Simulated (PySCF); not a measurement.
A series of related compounds: `COc1ccoc1C(=O)Br`, C6H5BrO3; `O=C(Br)c1occc1Cl`, C5H2BrClO2; `CCc1ccoc1C(=O)Br`, C7H7BrO2; SMILES CSc1ccoc1C(=O)Br, C6H5BrO2S.

[PySCF: coordinates at the PBE0-D3(BJ)/def2-SVP level; NMR shieldings at KT3/pcSseg-1/GIAO; averaged over atoms made equivalent by symmetry, fast rotation or ring inversion; one computed conformer; isolated molecule; non-relativistic Hamiltonian]

Chemical shifts δ = σref − σ; $^{79}$Br (2546.56 ppm) against HBr, all at this level.

Q: How does the $^{79}$Br shift change along the series?

A: 
```json
{"compound": "COc1ccoc1C(=O)Br", "change": "base", "δ (ppm)": "911", "HOMO–LUMO gap (eV)": "3.49"}
{"compound": "O=C(Br)c1occc1Cl", "change": "OCH3 replaced by Cl", "δ (ppm)": "944", "HOMO–LUMO gap (eV)": "3.60"}
{"compound": "CCc1ccoc1C(=O)Br", "change": "OCH3 replaced by C2H5", "δ (ppm)": "924", "HOMO–LUMO gap (eV)": "3.60"}
{"compound": "CSc1ccoc1C(=O)Br", "change": "OCH3 replaced by SCH3", "δ (ppm)": "888", "HOMO–LUMO gap (eV)": "3.04"}
```

Relativistic effects, spin–orbit coupling among them, are left out; they matter for Br and for the light atoms bonded to it.

Cost: 4 timed runs behind this (KT3/pcSseg-1 NMR shielding; inputs of 11 to 17 atoms) took 38 to 97 s of wall time each, on one thread of Arm Neoverse V1 or Arm Neoverse V2 (where recorded). Some hosts were shared, so the times are rough.
